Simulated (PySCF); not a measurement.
PySCF input:

```python
from pyscf import gto, scf, dft

mol = gto.M(
    atom='''
    Se    0.00065560    0.02646256   -0.06067825
    H    -1.07638699   -0.86807534    0.42835260
    H     1.06782330   -0.86656701    0.45217774
    H    -0.01372686    0.83491536    1.18253017
    ''',
    basis='def2-tzvpd',
    charge=1,
    spin=0,
    verbose=4,
)

mf = dft.RKS(mol, xc='m06l').density_fit(auxbasis='def2-universal-jkfit')
mf.grids.level = 4
mf.conv_tol = 1e-9
mf.max_cycle = 100
mf.max_memory = 1500
mf.kernel()
if not mf.converged:
    mf = mf.newton()
    mf.kernel(mf.make_rdm1())
mf.analyze()
```

### Question
What final total energy does it print?

### Answer
-2402.96491 Eh (M06-L/def2-TZVPD).
